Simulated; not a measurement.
Reactions of CH7GaSi, SMILES `[CH3][GaH][SiH3]`.

Calculated with an electronic-structure code (gas phase, PBE0-D4/def2-TZVP geometries, no zero-point term in ΔE). CBS: MP2 limit from def2 TZ/QZ plus the TZ coupled-cluster correction, frozen cores. This one scheme is used for every species. Functionals use def2-TZVPP. B3LYP here is the variant with VWN-RPA as its local correlation; programs differ in this. Open shells (•) are unrestricted, without spin–orbit coupling. def2 core potentials past Kr. For Ga, Sn outer-core shells are correlated without core-valence functions, which leaves a few kJ/mol of doubt a bond. Scalar relativity is left out up to krypton. One conformer a species, not always the lowest. Close contacts that the SMILES don't draw, and that count in the energies: O···B 1.68 Å in `BCO`; O···Ga 2.46 Å in `[CH3][GaH][BH]CO`.

```
                                                                      reaction  r2SCAN-D4 (kcal/mol)  PBE0-D4 (kcal/mol)  MP2/CBS(def2) (kcal/mol)  B3LYP-D4 (kcal/mol)  CCSD(T)/CBS(def2) (kcal/mol)
  `[CH3][GaH][SiH3]` + `O[Si](O)(F)Cl` → `O[Si](F)(Cl)O[SiH3]` + `[CH3][GaH2]`                 -18.7               -16.4                     -21.5                -20.5                         -20.0
                          `[CH3][GaH][SiH3]` + CH₃OH → `C[O][GaH][CH3]` + SiH₄                 -13.3               -10.1                     -14.9                -13.7                         -13.4
                        `[CH3][GaH][SiH3]` + `BCO` → `[CH3][GaH][BH]CO` + SiH₄                   4.0                 4.9                       3.1                  2.5                           2.6
                           `[CH3][GaH][SiH3]` + `SS` → `[CH3][GaH][S]S` + SiH₄                 -21.0               -19.6                     -23.7                -21.4                         -21.6
`[CH3][GaH][SiH3]` + `C=C[Si](O)(O)O` → `C=C[Si](O)(O)O[SiH3]` + `[CH3][GaH2]`                 -18.8               -16.5                     -21.5                -20.5                         -19.9
                 `[CH3][GaH][SiH3]` + `[SiH3]S` → `[SiH3][S][GaH][SiH3]` + CH₄                 -32.2               -31.7                     -32.7                -32.0                         -31.4
                  `[CH3][GaH][SiH3]` + `N=C(N)S` → `CSC(=N)N` + `[SiH3][GaH2]`                   9.0                 8.8                      10.4                  8.9                          10.2
                            `[CH3][GaH][SiH3]` + H₂S → `[CH3][GaH][SH]` + SiH₄                 -22.2               -20.6                     -24.2                -21.8                         -22.2
                      `[CH3][GaH][SiH3]` + `[CH3]`• → `[CH3][Ga][SiH3]`• + CH₄                 -28.5               -30.8                     -29.9                -30.6                         -28.4
       `[CH3][GaH][SiH3]` + `[OH][Sn][F]` → `[F][Sn][O][SiH3]` + `[CH3][GaH2]`                 -20.7               -18.6                     -23.8                -22.3                         -22.1
```

Largest T1 diagnostic: 0.018, for `[OH][Sn][F]`.

Wall-clock times of runs on species here (3 to 15 atoms): B3LYP-D4/def2-TZVPP single point (25 runs), 0.25 to 15 s each on 2 to 4 threads, plus one NVIDIA H100 GPU for 3 of the runs; PBE0-D4/def2-TZVPP single point (25 runs), 0.25 to 6.5 s each on 2 to 4 threads, plus one NVIDIA H100 GPU for 3 of the runs; r2SCAN-D4/def2-TZVPP single point (25 runs), 0.45 to 7 s each on 2 to 4 threads, plus one NVIDIA H100 GPU for 3 of the runs; CCSD(T)/def2-TZVPP single point (25 runs), 0.3 s to 6.3 min each on 2 to 4 threads, plus one NVIDIA H100 GPU for 5 of the runs; PBE0-D4/def2-TZVP relaxation (25 runs), 0.6 s to 3 min each on 2 to 4 threads, plus one NVIDIA H100 GPU for 4 of the runs; PBE0-D4/def2-TZVP vibrational analysis (18 runs), 1.7 s to 3.7 min each on 2 to 4 threads. They ran on various AMD EPYC, Arm Neoverse and Intel Xeon processors (where recorded). Some hosts and some GPUs were shared with other jobs. The program was a development build.
